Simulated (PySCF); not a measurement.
```xyz
7

C     -0.7381     0.6389    -0.1978
C     -0.7412    -0.6442     0.1668
Si     0.9353     0.0036     0.0205
H     -1.4983     1.3753    -0.4240
H     -1.5049    -1.3862     0.3606
H      1.7480     0.3399     1.2108
H      1.8014    -0.3264    -1.1334
```

Charge 0, multiplicity 1.

Q: Give the Mulliken and meta-Löwdin atomic charges from PBE-D3(BJ)/def2-TZVP // ωB97X-D3(BJ)/def2-TZVP (PySCF).

A: 
```
atom  Mulliken (e)  meta-Löwdin (e)
----  ------------  ---------------
C1           -0.17            -0.30
C2           -0.17            -0.30
Si3           0.12             0.52
H4            0.13             0.14
H5            0.13             0.14
H6           -0.02            -0.09
H7           -0.02            -0.09
```
